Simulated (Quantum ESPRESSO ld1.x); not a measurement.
Task: Ra54+, 34 electrons, occupied as [Ar] 3d9.5 4s2 4p4 5p0.5 (fractional occupations, a model configuration). Method: scalar-relativistic Kohn-Sham, LDA (Slater exchange, Perdew-Wang correlation), spin-polarised, spherical densities, point nucleus; open shells are filled with parallel spins first; computed with ld1.x of Quantum ESPRESSO 7.5. Some entries of the table are withheld. Estimate them.

orbital  occ.  eigenvalue (eV)  r(max) (bohr)  <1/r> (bohr^-1)
1s up       1      -107242.715         0.0088            113.7
1s down     1      -107239.325         0.0088            113.7
2s up       1       -22197.258          0.051            26.79
2s down     1       -22192.800          0.051            26.80
2p up       3       -19186.488          0.044            22.86
2p down     3       -19181.695          0.044            22.86
3s up       1        -7648.908          0.145            10.08
3s down     1        -7643.223          0.145            10.08
3p up       3        -6795.617          0.146            8.974
3p down     3        -6789.703          0.146            8.973
3d up       5        -6041.647          0.118            8.369
3d down   4.5        -6035.441          0.118            8.370
4s up       1        -3680.625          0.304            4.928
4s down     1        -3669.220          0.304            4.930
4p up       3        -3360.484          0.317            4.501
4p down     1        -3349.025          0.317            4.501
4d up       0        -3060.202          0.309            4.216
4d down     0        -3049.068          0.309            4.218
5s up       0        -2156.167            (1)              (2)
5s down     0        -2146.803            (3)              (4)
5p up     0.5        -2006.223            (5)            2.697
5p down     0        -1997.021            (6)            2.695

Result: 
(1) 5s up r(max) (bohr): 0.537
(2) 5s up <1/r> (bohr^-1): 2.899
(3) 5s down r(max) (bohr): 0.537
(4) 5s down <1/r> (bohr^-1): 2.897
(5) 5p up r(max) (bohr): 0.564
(6) 5p down r(max) (bohr): 0.564

Timing: the calculation behind this took 2.1 s on one thread (processor not recorded).
